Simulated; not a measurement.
Mulliken charges of C$_{2}$H$_{4}$F$_{2}$Si (`FC1(F)C[SiH2]1`) from ωB97M-V/def2-TZVPP (PBE0-D4/def2-TZVP geometry).

| atom | x (Å) | y (Å) | z (Å) | charge (e) |
| --- | --- | --- | --- | --- |
| F1 | 1.961 | -0.499 | 0.164 | -0.192 |
| C2 | 0.699 | -0.510 | -0.317 | 0.283 |
| F3 | 0.666 | -1.269 | -1.434 | -0.192 |
| C4 | 0.036 | 0.844 | -0.432 | -0.327 |
| Si5 | -0.792 | -0.311 | 0.795 | 0.194 |
| H6 | 0.625 | 1.676 | -0.058 | 0.121 |
| H7 | -0.449 | 1.039 | -1.384 | 0.121 |
| H8 | -2.068 | -0.948 | 0.411 | -0.003 |
| H9 | -0.589 | -0.068 | 2.237 | -0.003 |

**Question.** By hand: the dipole of these point charges (1 e Å = 4.8032 D).

**Answer.** Σ q r = (-0.443, 0.190, 0.267) e Å, of length 0.551 e Å = 2.65 D.

**Question.** How does the dipole of the full density compare? (Best estimate.)

**Answer.** Computed: (-0.413, 0.248, 0.215) e Å, 2.53 D; the point charges give 1.05 times that, at 9° from its direction.

Point charges leave out the atoms' own dipoles, such as those of lone pairs, and Mulliken's split depends on the basis, so the close match here is no proof of good charges.

Wall-clock times of runs on this molecule (9 atoms): PBE0-D4/def2-TZVPP single point, 4.2 s; B97M-V/def2-TZVPP single point, 14 s; PBE0-D4/def2-TZVP relaxation, 39 s; PBE0-D4/def2-TZVP vibrational analysis, 3.2 min. They ran on 2 threads of Arm Neoverse V2. The hosts were shared, so the times are rough. The program was a development build.
